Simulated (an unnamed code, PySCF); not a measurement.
Species: CH$_{5}$O$_{3}$Si, net charge -1, singlet state. It need not be the lowest isomer of its formula. Whether it binds its extra electron was not tested at this geometry. 
Geometry from a B3LYP-D3(BJ)/def2-TZVP (unnamed code) optimisation:
```xyz
10

C      1.3903     0.6054    -0.9905
Si    -0.0767    -0.1188    -0.0344
O     -0.7716    -1.4094    -0.5689
O     -1.1266     1.2175     0.0702
O      0.5738    -0.3019     1.5284
H      1.0923     0.8729    -2.0079
H      1.7763     1.5059    -0.5024
H      2.2049    -0.1212    -1.0539
H     -2.0108     0.8787    -0.0996
H      0.2636    -1.1536     1.8507
```
Charge -1, spin multiplicity 1.

Total electronic energies in hartree. Correlated levels leave the core frozen unless marked. Spin-orbit coupling is left out. Non-relativistic. Basis-set limits of correlation are two-point, X^-3; Hartree-Fock from the larger set. The bracket is a focal-point correction in the basis named.

| level | program | energy (Eh) |
|---|---|---|
| HF/aug-cc-pV(D+d)Z | unnamed code | -554.51929 |
| HF/cc-pV(T+d)Z | unnamed code | -554.59844 |
| HF/cc-pVTZ | unnamed code | -554.58971 |
| RI-HF/aug-cc-pV(T+d)Z | unnamed code | -554.61053 |
| RI-HF/cc-pV(T+d)Z | unnamed code | -554.59831 |
| PBE-D3(BJ)/def2-TZVPD | unnamed code + dftd3 | -556.17998 |
| PBE-D4/def2-TZVPD | unnamed code + dftd4 | -556.18150 |
| BLYP-D3(BJ)/def2-TZVPD | unnamed code + dftd3 | -556.57322 |
| revPBE/def2-TZVPD | unnamed code | -556.46211 |
| B97M-V/def2-TZVPD | unnamed code | -556.47299 |
| PBE0/def2-QZVPP | unnamed code | -556.22754 |
| TPSSh-D3(BJ)/def2-TZVPD | PySCF + dftd3 | … |
| r2SCANh-D4/def2-TZVPD | unnamed code + dftd4 | -556.44260 |
| r2SCAN0-D4/def2-TZVPD | unnamed code + dftd4 | -556.41647 |
| B2GP-PLYP-D3(BJ)/def2-TZVPD | unnamed code + dftd3 | -556.23586 |
| MP2/6-31G* | unnamed code | -555.19251 |
| RI-MP2/aug-cc-pV(Q+d)Z | unnamed code | -555.76551 |
| SCS-MP2/aug-cc-pV(T+d)Z | unnamed code | -555.65878 |
| CCSD/cc-pVTZ | unnamed code | -555.64399 |
| CCSD/cc-pwCVTZ | unnamed code | -555.67281 |
| CCSD(T)/STO-3G | unnamed code | -547.53773 |
| CCSD(T)/cc-pVTZ | unnamed code | -555.68369 |
| RI-MP2/CBS(aug-cc-pV(T+d)Z,aug-cc-pV(Q+d)Z)+[CCSD(T)-MP2]/aug-cc-pV(T+d)Z | unnamed code | -555.8726 |

Complete the blanks.


- TPSSh-D3(BJ)/def2-TZVPD, energy (Eh): -556.63281
